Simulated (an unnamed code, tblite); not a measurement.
Series ReO3X: vertical triplet (eV) at several levels, gas phase, relaxed structures; the unnamed code, xTB through tblite. Core potentials for Re in the def2 sets, no spin–orbit coupling. xTB has no spin-polarisation term. Names give formal oxidation states. The structures are stationary points that may keep the symmetry of their start. Remarks come from the PBE and PBE0 runs and from stability tests at other levels; not every state was tested. HOMO above LUMO (over both spins in singlets and doublets, within one spin in higher multiplets; at PBE or PBE0), or a gap under 0.15 eV within one spin, warns that the state may not be the lowest or that an electron is smeared out.

```json
{"species": "ReO3F", "state": "singlet", "geometry": "PBE0-D4/def2-SVP", "GFN1-xTB": "3.76", "GFN2-xTB": "3.49", "PBE-D4/def2-TZVP": "4.52", "r2SCAN-D4/def2-TZVP": "4.46", "PBE0-D4/def2-TZVP": "4.31", "remarks": "gap within one spin near zero at PBE or PBE0 (triplet)"}
{"species": "ReO3Cl (ReClO3)", "state": "singlet", "geometry": "PBE-D4/def2-SVP", "GFN1-xTB": "3.32", "GFN2-xTB": "3.06", "PBE-D4/def2-TZVP": "4.04", "r2SCAN-D4/def2-TZVP": "3.97", "PBE0-D4/def2-TZVP": "3.81", "remarks": "gap within one spin near zero at PBE or PBE0 (triplet)"}
{"species": "ReO3Br (ReBrO3)", "state": "singlet", "geometry": "PBE0-D4/def2-SVP", "GFN1-xTB": "3.52", "GFN2-xTB": "3.03", "PBE-D4/def2-TZVP": "4.21", "r2SCAN-D4/def2-TZVP": "4.20", "PBE0-D4/def2-TZVP": "4.05", "remarks": "gap within one spin near zero at PBE or PBE0 (triplet)"}
{"species": "ReO3(OH) (ReO4H)", "state": "singlet", "geometry": "PBE-D4/def2-SVP", "GFN1-xTB": "3.52", "GFN2-xTB": "3.25", "PBE-D4/def2-TZVP": "4.10", "r2SCAN-D4/def2-TZVP": "4.04", "PBE0-D4/def2-TZVP": "3.86", "remarks": "–"}
{"species": "ReO3(NH2) (ReNO3H2)", "state": "singlet", "geometry": "r2SCAN-D4/def2-SVP", "GFN1-xTB": "2.93", "GFN2-xTB": "3.00", "PBE-D4/def2-TZVP": "3.89", "r2SCAN-D4/def2-TZVP": "3.88", "PBE0-D4/def2-TZVP": "3.77", "remarks": "gap within one spin near zero at PBE or PBE0 (triplet)"}
{"species": "ReO3(CH3) (CH3O3Re)", "state": "singlet", "geometry": "PBE0-D4/def2-SVP", "GFN1-xTB": "3.40", "GFN2-xTB": "3.10", "PBE-D4/def2-TZVP": "4.32", "r2SCAN-D4/def2-TZVP": "4.27", "PBE0-D4/def2-TZVP": "4.14", "remarks": "gap within one spin near zero at PBE or PBE0 (triplet)"}
```

Over the 6 species that have every level, the mean is 3.41 at GFN1-xTB, 3.15 at GFN2-xTB, 4.18 at PBE-D4/def2-TZVP, 4.14 at r2SCAN-D4/def2-TZVP, 3.99 at PBE0-D4/def2-TZVP.

Wall-clock times: PBE-D4/def2-TZVP single point in the unnamed code (18 runs, 5 to 8 atoms), 0.95 to 12 s each on 4 threads; PBE0-D4/def2-TZVP single point in the unnamed code (18 runs, 5 to 8 atoms), 1.2 to 15 s each on 4 threads; PBE-D4/def2-SVP relaxation in the unnamed code (2 runs, 5 to 6 atoms), 5 to 14 s each on 4 threads; PBE0-D4/def2-SVP relaxation in the unnamed code (3 runs, 5 to 8 atoms), 4.9 to 14 s each on 4 threads; r2SCAN-D4/def2-TZVP single point in the unnamed code (18 runs, 5 to 8 atoms), 2 to 24 s each on 4 threads; r2SCAN-D4/def2-SVP relaxation in the unnamed code (7 atoms), 15 s on 4 threads. They ran on various Arm Neoverse and Intel Xeon processors. Each time covers all that its run computed. The hosts were shared, and the unnamed code was a development build.
